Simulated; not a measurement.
Consider the formal exchange of groups at the Si–B bond: `CB[SiH2]BC` + `CSC(C)F` → `CB[SiH2]SC` + `CBC(C)F`.

Isolated molecules relaxed with PBE0-D4/def2-TZVP; ΔE leaves out vibrations. CCSD(T)/CBS adds triple-zeta CCSD(T) − MP2 to the extrapolated MP2 energy (def2 sets, frozen cores). DFT in def2-TZVPP. B3LYP here is the variant with VWN-RPA as its local correlation; programs differ in this. Each species was taken in one conformer, which may not be the lowest.

`CB[SiH2]BC`:

Cartesian coordinates in Å:
```
C 1.332 2.315 0.242
B 0.955 0.926 0.824
Si -0.920 0.184 0.795
B -0.900 -0.939 -0.880
C -0.591 -2.460 -0.881
H 1.414 2.962 1.133
H 2.322 2.346 -0.224
H 0.594 2.779 -0.413
H 1.822 0.252 1.310
H -1.936 1.276 0.716
H -1.201 -0.649 2.002
H -1.131 -0.399 -1.928
H -0.131 -2.858 0.025
H -1.586 -2.932 -0.959
H -0.043 -2.802 -1.763
```

`CSC(C)F`:

Cartesian coordinates in Å:
```
C 1.489 0.848 0.608
S 1.366 -0.393 -0.689
C -0.403 -0.430 -0.988
C -1.267 -0.669 0.223
F -0.826 0.745 -1.595
H 0.974 1.762 0.313
H 1.107 0.486 1.563
H 2.551 1.066 0.717
H -0.525 -1.233 -1.722
H -1.157 0.140 0.946
H -0.994 -1.610 0.701
H -2.315 -0.714 -0.079
```

`CB[SiH2]SC`:

Cartesian coordinates in Å:
```
C 1.831 0.667 -1.779
B 0.321 0.984 -1.651
Si -0.853 0.320 -0.152
S 0.322 -0.794 1.238
C -0.946 -1.246 2.455
H 1.840 -0.239 -2.414
H 2.342 0.391 -0.855
H 2.408 1.413 -2.329
H -0.221 1.610 -2.521
H -1.511 1.467 0.547
H -1.965 -0.533 -0.672
H -1.726 -1.855 1.997
H -1.389 -0.357 2.904
H -0.453 -1.828 3.233
```

`CBC(C)F`:

Z-matrix (Å, degrees):
```
C
B 1 1.548
H 1 1.091 2 114.1
H 1 1.092 2 114.2 3 -128.9
H 1 1.103 2 104.9 3 116.0
C 2 1.566 1 123.3 3 -22.5
H 2 1.202 1 121.1 3 160.0
F 6 1.402 2 112.8 1 3.7
C 6 1.519 2 113.7 1 -120.1
H 6 1.103 2 107.3 1 120.1
H 9 1.092 6 110.3 2 -59.3
H 9 1.092 6 110.3 2 -179.3
H 9 1.093 6 111.0 2 60.8
```

```
             level  ΔE (kJ/mol)  difference from CCSD(T)/CBS
            PBE-D4        -92.8                         12.1
         r2SCAN-D4       -100.4                          4.5
           PBE0-D4       -100.9                          4.0
          B3LYP-D4       -105.2                         -0.3
           ωB97M-V       -108.4                         -3.5
               PBE        -92.9                         12.0
            r2SCAN       -100.5                          4.4
              PBE0       -101.0                          3.9
             B3LYP       -105.3                         -0.4
     HF/def2-TZVPP       -121.0                        -16.1
SCS-MP2/def2-TZVPP       -109.0                         -4.1
CCSD(T)/def2-TZVPP       -102.6                          2.3
     HF/def2-QZVPP       -121.0                        -16.1
    MP2/def2-QZVPP       -110.4                         -5.5
SCS-MP2/def2-QZVPP       -110.4                         -5.5
      HF/CBS(def2)       -120.9                        -16.0
       CCSD(T)/CBS       -104.9                            0
```

Largest T1 diagnostic among the species: 0.013.

In def2-TZVPP, CCSD(T) changes the Hartree–Fock value by +18.4 kJ/mol (the triples alone add +3.5 kJ/mol) and MP2 changes it by +11.9 kJ/mol. From PBE to PBE0 (25 % exact exchange), in def2-TZVPP and without D4, ΔE moves by −8.1 kJ/mol.

CCSD(T)/CBS has its own doubt, a few kJ/mol and more with outer-core shells, so smaller differences from it don't rank the levels.

Wall times of runs on species here (12 to 15 atoms): PBE-D4/def2-TZVPP single point (4 runs), 2 to 4.2 s each; r2SCAN-D4/def2-TZVPP single point (4 runs), 3.7 to 6.5 s each; B97M-V/def2-TZVPP single point, 11 s; wB97M-V/def2-TZVPP single point (4 runs), 9 to 14 s each; PBE0-D4/def2-TZVP relaxation (4 runs), 16 to 58 s each; CCSD(T)/def2-TZVPP single point (4 runs), 2.6 to 13 min each. They ran on 4 threads of Arm Neoverse V2 (where recorded). Some hosts were shared, and the program was a development build.
